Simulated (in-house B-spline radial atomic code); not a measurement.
Configurations of Bh⁺, with energies counted from [Rn] 5f14 6d4 7s2. Level of theory: Dirac-Hartree-Fock, average of configuration, Fermi nucleus of rms radius 5.97332 fm; calculated with a radial B-spline atomic code at the basis-set limit. Energies include first-order Breit, QED and recoil terms.

Occupations are held fixed; configurations that lie above the ionisation limit could autoionise.

| configuration | E - E(ref) (eV) | highest orbital | its <r> (bohr) |
| --- | --- | --- | --- |
| [Rn] 5f14 6d3 6f1 7s2 | 13.123 | 6f5/2 | 8.595 |
| [Rn] 5f14 6d3 7s2 10g1 | 16.051 | 10g7/2 | 69.94 |
| [Rn] 5f14 6d3 7s2 11g1 | 16.145 | 11g7/2 | 85.68 |
| [Rn] 5f14 6d4 7s1 10g1 | 16.15 | 10g7/2 | 69.95 |
| [Rn] 5f14 6d4 7s1 11g1 | 16.244 | 11g7/2 | 85.69 |
| [Xe] 4f14 5d10 5f14 6s2 6p5 6d4 7s2 9s1 | 60.462 | 9s1/2 | 11.57 |
| [Xe] 4f14 5d10 5f14 6s2 6p5 6d4 6f1 7s2 | 60.568 | 6f5/2 | 8.563 |

Task: Order these further configurations by energy, lowest first.
A. [Rn] 5f14 6d4 6g1 7s1
B. [Rn] 5f14 6d4 7s1 11p1
C. [Rn] 5f14 6d3 7s2 9g1
D. [Rn] 5f13 5g1 6d4 7s2
E. [Rn] 5f14 6d3 7s2 11p1

Result: A (15.182 eV), E (15.282 eV), B (15.394 eV), C (15.923 eV), D (49.918 eV).

Task: How far above the reference does [Rn] 5f14 6d4 7s1 11f1 lie?

Result: 16.012 eV; its least bound orbital is 11f5/2 with <r> = 56.75 bohr.

Task: How far above the reference does [Rn] 5f14 6d4 7s1 10p1 lie?

Result: 14.871 eV; its least bound orbital is 10p3/2 with <r> = 22.58 bohr.

Task: How far above the reference does [Xe] 4f14 5d10 5f14 6s2 6p5 6d4 7s2 10g1 lie?

Result: 63.501 eV; its least bound orbital is 10g7/2 with <r> = 69.94 bohr.

Run times: 16 timed runs behind this took 1.7 to 9.9 s of wall time each (median 6 s), on one thread (processor not recorded).
